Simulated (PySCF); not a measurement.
A mixed set of molecules. The calculation used PySCF, TDDFT PBE0/def2-SVPD, vertical, gas phase, core orbitals frozen in the response. Geometries: GFN2-xTB; one conformer of each isolated species. Triplets are in the Tamm–Dancoff approximation.

Question: Rank by computed lowest triplet energy, lowest first.
A. `FC(F)(Cl)CCC[SiH3]`
B. `C=C(C)c1ccon1`
C. `c1nc(cc(c1)O)C`
D. `Nc1cccc(O)c1`
E. `C/N=C/C=O`
F. `ClCC1COC1`

Answer: E (2.78 eV), B (3.56 eV), D (3.92 eV), C (4.22 eV), F (6.57 eV), A (6.93 eV).

```
            SMILES  T1 (eV)  first f ≥ 0.01 (nm)  gap (eV)  α (au)  LUMO (eV)    S1 mainly
         C/N=C/C=O     2.78                  189      5.37    51.2      -2.29    H→L (95%)
     C=C(C)c1ccon1     3.56                  217      6.25    79.4      -1.01    H→L (45%)
      Nc1cccc(O)c1     3.92                  253      5.98    83.2       0.08    H→L (79%)
      Cc1cc(O)ccn1     4.22                  184      6.80    79.9      -0.49   H→L (100%)
         ClCC1COC1     6.57                  184      7.80    63.9       0.28    H→L (95%)
FC(F)(Cl)CCC[SiH3]     6.93                  157      8.93    92.3       0.08  H-1→L (40%)
```

H and L stand for HOMO and LUMO.

- `C/N=C/C=O`: Löwdin shares by element: HOMO oxygen 40%, carbon 25% or more, nitrogen 20% (atoms not listed hold the other 16%); LUMO carbon 39% or more, nitrogen 27%, oxygen 24%.
- `C=C(C)c1ccon1`: Löwdin shares by element: HOMO carbon 54% or more, nitrogen 12%, oxygen 9% (atoms not listed hold the other 25%); LUMO carbon 50% or more, nitrogen 22% (atoms not listed hold the other 28%).
- `Nc1cccc(O)c1`: Löwdin shares by element: HOMO carbon 48% or more, nitrogen 23% (atoms not listed hold the other 29%); LUMO carbon 64% or more (atoms not listed hold the other 36%).
- `Cc1cc(O)ccn1`: Löwdin shares by element: HOMO nitrogen 62%, carbon 24% or more; LUMO carbon 68% or more (atoms not listed hold the other 32%).
- `ClCC1COC1`: Löwdin shares by element: HOMO oxygen 58%, carbon 19% or more, hydrogen 5% or more (atoms not listed hold the other 18%); LUMO chlorine 38%, carbon 27% or more, hydrogen 8% or more (atoms not listed hold the other 28%).
- `FC(F)(Cl)CCC[SiH3]`: Löwdin shares by element: HOMO carbon 51% or more, silicon 23% (atoms not listed hold the other 26%); LUMO chlorine 43%, carbon 20% or more, silicon 6%, hydrogen 4% or more (atoms not listed hold the other 27%).

Timing: 6 timed runs behind this (TDDFT PBE0/def2-SVPD; inputs of 10 to 17 atoms) took 11 s to 2.1 min of wall time each (median 36 s), on one thread of various Arm Neoverse and Intel Xeon processors (where recorded). Some hosts were shared with other jobs, which can slow a run.
